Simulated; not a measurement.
Reactions of C₂H₇AsSi, SMILES `C=C[SiH2][AsH2]`.

Gas-phase electronic energies from the program, PBE0-D4/def2-TZVP geometries. CCSD(T)/CBS is the MP2 limit (def2-TZVPP, def2-QZVPP) plus CCSD(T) − MP2 in def2-TZVPP, frozen cores. This one scheme is used for every species. Functionals use def2-TZVPP. For As, Ge outer-core shells are correlated without core-valence functions, which leaves a few kJ/mol of doubt a bond. Scalar relativity is left out up to krypton. Each species was taken in one conformer, which may not be the lowest.

```tsv
reaction	CCSD(T)/CBS(def2) (kJ/mol)
`C=C[SiH2][AsH2]` + `OC[S][GeH3]` → `C=C[SiH2][S][GeH3]` + `OC[AsH2]`	-42
`C=C[SiH2][AsH2]` + `O[SiH3]` → `C=C[SiH2]O[SiH3]` + `[AsH3]`	-79
`C=C[SiH2][AsH2]` + `C[SiH2]C[SiH2]Cl` → `C[SiH2]C[AsH2]` + `C=C[SiH2][SiH2]Cl`	?
`C=C[SiH2][AsH2]` + `F[SiH](F)S` → `C=C[SiH2]S[SiH](F)F` + `[AsH3]`	-39
`C=C[SiH2][AsH2]` + CH₃OH → `OC[SiH2][AsH2]` + `C=C`	18
`C=C[SiH2][AsH2]` + `CN[SiH3]` → `CN([SiH3])[AsH2]` + `C=C[SiH3]`	63
`C=C[SiH2][AsH2]` + H₂O → `O[SiH2][AsH2]` + `C=C`	?
`C=C[SiH2][AsH2]` + `C=CCO` → `C=CCOC=C` + `[SiH3][AsH2]`	49
`C=C[SiH2][AsH2]` + H₂O → `O[AsH2]` + `C=C[SiH3]`	74
`C=C[SiH2][AsH2]` → `C1[SiH2]C[AsH]1`	?
```

Question: Fill in the missing values. (An estimate is asked.)

Answer: Computed: `C=C[SiH2][AsH2]` + `C[SiH2]C[SiH2]Cl` → `C[SiH2]C[AsH2]` + `C=C[SiH2][SiH2]Cl`: +76.5 kJ/mol; `C=C[SiH2][AsH2]` + H₂O → `O[SiH2][AsH2]` + `C=C`: -77.5 kJ/mol; `C=C[SiH2][AsH2]` → `C1[SiH2]C[AsH]1`: -38.9 kJ/mol.

Largest T1 diagnostic: 0.012, for `C=CCOC=C`.

Wall-clock times of runs on species here (3 to 14 atoms): PBE0-D4/def2-TZVPP single point (25 runs), 0.2 to 5.5 s each on 2 to 4 threads, plus one NVIDIA H100 GPU for 3 of the runs; PBE0-D4/def2-TZVP vibrational analysis (18 runs), 0.8 s to 3.6 min each on 2 to 4 threads, plus one NVIDIA H100 GPU for one of the runs. They ran on various AMD EPYC, Arm Neoverse and Intel Xeon processors (where recorded). Some hosts and some GPUs were shared, and the program was a development build.
